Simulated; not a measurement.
Reaction (formal exchange of groups at a B–N bond): `NB[SiH2]O` + `CS[CH2][ZnH]` → `O[SiH2][BH][ZnH]` + `CSCN`

Program: an electronic-structure code. Geometries: PBE0-D4/def2-TZVP. ΔE: electronic, gas phase. CBS: MP2 limit from def2 TZ/QZ plus the TZ coupled-cluster correction, frozen cores. Functionals use def2-TZVPP. B3LYP here is the variant with VWN-RPA as its local correlation; programs differ in this. Scalar relativity is left out up to krypton. Each species was taken in one conformer, which may not be the lowest.

| level | ΔE (kJ/mol) | difference from CCSD(T)/CBS |
| --- | --- | --- |
| r2SCAN-D4 | 201.9 | 1.1 |
| PBE0-D4 | 196.0 | -4.8 |
| B3LYP-D4 | 199.0 | -1.8 |
| ωB97X-V | 194.3 | -6.5 |
| ωB97M-V | 200.0 | -0.8 |
| B2PLYP | 203.4 | 2.6 |
| PBE | 196.8 | -4.0 |
| r2SCAN | 201.9 | 1.1 |
| HF/def2-TZVPP | 184.7 | -16.1 |
| MP2/def2-TZVPP | 211.0 | 10.2 |
| CCSD(T)/def2-TZVPP | 199.4 | -1.4 |
| HF/def2-QZVPP | 185.5 | -15.3 |
| MP2/def2-QZVPP | 212.1 | 11.3 |
| HF/CBS(def2) | 185.6 | -15.2 |
| MP2/CBS(def2) | 212.4 | 11.6 |
| CCSD/CBS(def2) | 197.9 | -2.9 |
| CCSD(T)/CBS | 200.8 | 0 |

Largest T1 diagnostic among the species: 0.014.

In def2-TZVPP, CCSD(T) changes the Hartree–Fock value by +14.6 kJ/mol (the triples alone add +2.9 kJ/mol) and MP2 by +26.3 kJ/mol.

Wall-clock times of runs on species here (9 to 11 atoms): PBE0-D4/def2-TZVPP single point (4 runs), 2.2 to 4 s each on 2 to 4 threads; CCSD(T)/def2-TZVPP single point (2 runs), 64 s to 7.8 min each on 2 threads. They ran on various AMD EPYC and Arm Neoverse processors. The hosts were shared with other jobs. The program was a development build.
